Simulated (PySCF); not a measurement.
Cost against size for one kind of job: GIAO PBE0/pcSseg-1 NMR shielding, non-relativistic, gas phase in PySCF; work: shieldings, ring-centre shieldings, charges and field gradients. Hardware: one thread, Arm Neoverse N1 (aarch64), shared host. Other jobs ran on the host; a repeat could differ by tens of per cent or more. Peak memory is the resident size of the whole Python process, interpreter and libraries included.

| species (SMILES) | atoms | electrons | basis functions | SCF cycles | wall time | peak memory |
| --- | --- | --- | --- | --- | --- | --- |
| CN1CCN(C)[SiH]1C | 22 | 72 | 213 | 12 | 75 s | 0.88 GiB |
| CC[C@@H]1[SiH2][Si@@H](B(F)F)[C@H]1F | 20 | 94 | 234 | 14 | ? | ? |
| C[SiH2]C#C[C@@H]1[SiH2]C[Si@@H]1C | 23 | 92 | 244 | 14 | ? | ? |
| C#C[C@H]1[SiH2][C@@H]([SiH2]CC)[SiH2]1 | 23 | 92 | 244 | 14 | 1.8 min | 1.1 GiB |
| C[N](C)[AlH][N]1[SiH2]CN[SiH2]1 | 23 | 94 | 244 | 14 | ? | ? |
| C#C[SiH2][Si@@H]([SiH3])C1CCC1 | 23 | 92 | 244 | 14 | 1.9 min | 1.2 GiB |

Q: Estimate the withheld figures.

A: `CC[C@@H]1[SiH2][Si@@H](B(F)F)[C@H]1F`: 94 s, 1.1 GiB; `C[SiH2]C#C[C@@H]1[SiH2]C[Si@@H]1C`: 1.9 min, 1.1 GiB; `C[N](C)[AlH][N]1[SiH2]CN[SiH2]1`: 1.8 min, 1.1 GiB.
